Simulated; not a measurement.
Input (PBE/6-31G* with LANL2DZ past Ar): The .json file joins the Basis Set Exchange's 6-31G* for atoms up to Ar and LANL2DZ past it.

Input:
```yaml
crystal:
  periodic: [false, false, false]
  atoms:
    - {symbol: Cs, position_ang: [-0.00000000, -0.00000000, -0.69879300]}
    - {symbol: Cl, position_ang: [0.00000000, 0.00000000, 2.26080100]}
basis:
  gaussian:
    orbitals: 6-31Gs+LANL2DZ.json
hamiltonian:
  xc: {name: PBE}
relax: {f_tol: 0.003, max_steps: 120}
```

Output:

```
Functional definition: PBE
integrals: 0.02 GiB planned
395 factors; integrals over basis functions are off by at most 1.7e-4 eV
mean field: 0.08 GiB planned
mean field evaluation 1: about -13057.6444 eV, gradient 2.4e1 eV
mean field evaluation 2: about -13001.6921 eV, gradient 1.1e2 eV
mean field evaluation 4: about -13059.5437 eV, gradient 2.4e0 eV
mean field evaluation 8: about -13059.5669 eV, gradient 9.2e-3 eV
mean field -13059.56689937 eV, -479.9302314596 hartree, gradient 9.4e-6 eV, S^2 0.000000; 0 other end points of the search recorded, 0 dependent functions left out
the calculation of the forces begins
reference -13059.56695934 eV, -479.9302336632 hartree; 13, 13 occupied and 18, 18 virtual orbitals, 395 factors
relax step   1: F+E_penalty+E_count = -13059.56689937 eV  Δ(F+E_penalty+E_count) = +0.000e0 eV  max|allowed force component| = 1.002e0 eV/Å  Δτ_max = 0.0000 Å  (21 SCF iters, accepted)
these checks for a lower state are left out or cut short: starts, cluster_reference, orbital_swaps, neighbouring_geometries, increment
integrals: 0.02 GiB planned
395 factors; integrals over basis functions are off by at most 1.8e-4 eV
mean field: 0.08 GiB planned
mean field evaluation 16: about -13059.6492 eV, gradient 2.3e-2 eV
mean field -13059.64917642 eV, -479.9332550852 hartree, gradient 3.5e-5 eV, S^2 0.000000; 0 other end points of the search recorded, 0 dependent functions left out
the calculation of the forces begins
reference -13059.64924140 eV, -479.9332574733 hartree; 13, 13 occupied and 18, 18 virtual orbitals, 395 factors
relax step   2: F+E_penalty+E_count = -13059.64917642 eV  Δ(F+E_penalty+E_count) = -8.228e-2 eV  max|allowed force component| = 1.901e-1 eV/Å  Δτ_max = 0.0733 Å  (19 SCF iters, accepted)
these checks for a lower state are left out or cut short: starts, cluster_reference, orbital_swaps, neighbouring_geometries, increment
integrals: 0.02 GiB planned
395 factors; integrals over basis functions are off by at most 1.8e-4 eV
mean field: 0.08 GiB planned
mean field -13059.65331939 eV, -479.9334073367 hartree, gradient 4.9e-6 eV, S^2 0.000000; 0 other end points of the search recorded, 0 dependent functions left out
the calculation of the forces begins
reference -13059.65338569 eV, -479.9334097732 hartree; 13, 13 occupied and 18, 18 virtual orbitals, 395 factors
relax step   3: F+E_penalty+E_count = -13059.65331939 eV  Δ(F+E_penalty+E_count) = -4.143e-3 eV  max|allowed force component| = 5.420e-2 eV/Å  Δτ_max = 0.0172 Å  (19 SCF iters, accepted)
these checks for a lower state are left out or cut short: starts, cluster_reference, orbital_swaps, neighbouring_geometries, increment
integrals: 0.02 GiB planned
395 factors; integrals over basis functions are off by at most 1.8e-4 eV
mean field: 0.08 GiB planned
mean field evaluation 32: about -13059.6537 eV, gradient 1.2e-5 eV
mean field -13059.65372178 eV, -479.9334221241 hartree, gradient 1.2e-5 eV, S^2 0.000000; 0 other end points of the search recorded, 0 dependent functions left out
the calculation of the forces begins
reference -13059.65378869 eV, -479.9334245832 hartree; 13, 13 occupied and 18, 18 virtual orbitals, 395 factors
relax step   4: F+E_penalty+E_count = -13059.65372178 eV  Δ(F+E_penalty+E_count) = -4.024e-4 eV  max|allowed force component| = 1.910e-3 eV/Å  Δτ_max = 0.0078 Å  (18 SCF iters, accepted)
integrals: 0.02 GiB planned
395 factors; integrals over basis functions are off by at most 1.8e-4 eV
mean field: 0.08 GiB planned
mean field -13059.65372178 eV, -479.9334221241 hartree, gradient 1.2e-5 eV, S^2 0.000000; 1 other end points of the search recorded, 0 dependent functions left out
the calculation of the forces begins
reference -13059.65378869 eV, -479.9334245832 hartree; 13, 13 occupied and 18, 18 virtual orbitals, 395 factors
Total energy: -13059.65378869 eV, -479.9334245832 hartree
Atom 0 at     0.000000    -0.000000    -0.797035 Å, force     0.000000    -0.000000     0.001910 eV/Å
Atom 1 at    -0.000000     0.000000     2.359043 Å, force     0.000000    -0.000000    -0.001910 eV/Å
Dipole moment:     0.000000     0.000000    -2.645438 e Å
```

The geometry given is a B3LYP-D3(BJ)/def2-TZVP minimum.
